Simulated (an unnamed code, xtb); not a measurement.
One start relaxed at several levels (xtb for GFN2-xTB, else the unnamed code in def2-TZVP; the unnamed code runs restricted): Ge2H9Si2 (charge +1), drawn as [SiH3][SiH2][GeH2][GeH2+].

```xyz
13

Si     1.0834    -1.1213     0.0374
Ge     0.5753     0.5826    -1.4064
Ge    -1.0154     2.0929    -0.4129
Si    -0.3749    -1.1638     1.7044
H      2.4643    -1.0016     0.5305
H      1.0004    -2.4266    -0.6555
H      1.8752     1.3720    -1.7454
H      0.0306    -0.0060    -2.7442
H     -1.0174     3.5538    -1.1129
H     -2.5527     1.5807    -0.5174
H     -1.3555    -2.2419     1.5862
H     -1.0971     0.1180     1.7767
H      0.3838    -1.3388     2.9593
```
Charge +1, spin multiplicity 1.

Bonds are judged by distance (1.2 times the sum of covalent radii, 1.32 for bridging hydrogen, 1.5 where pieces are held stiffly; atoms across a flat four-ring of two O, N, S or halogen bridges, and doubly bridged s-block atoms, are not joined).

```
level     first stationary point  lowering from it (kcal/mol)                                                 final structure  point group  Ge–Ge bonds (Å)  Ge–Si bonds (Å)  Si–Si bonds (Å)  lowest mode (cm⁻¹)  rough cost (core-s, shared machine)
--------  ----------------------  ---------------------------  --------------------------------------------------------------  -----------  ---------------  ---------------  ---------------  ------------------  -----------------------------------
GFN2-xTB                 minimum                          0.0                                                      same bonds           C1            2.515            2.499            2.367                  22                                    -
PBE                      minimum                          0.0  formed Ge–H (bonds: 1 Ge–Ge, 5 Ge–H, 1 Ge–Si, 5 H–Si, 1 Si–Si)           C1            2.471            2.404            2.356                  45                                  600
PBE0                     minimum                          0.0  formed Ge–H (bonds: 1 Ge–Ge, 5 Ge–H, 1 Ge–Si, 5 H–Si, 1 Si–Si)           C1            2.454            2.392            2.346                  46                                 1000
```

GFN2-xTB: Another start of this set ends 20.5 kcal/mol lower at this level (bonds 1 Ge–Ge, 3 Ge–H, 2 Ge–Si, 6 H–Si; C1).
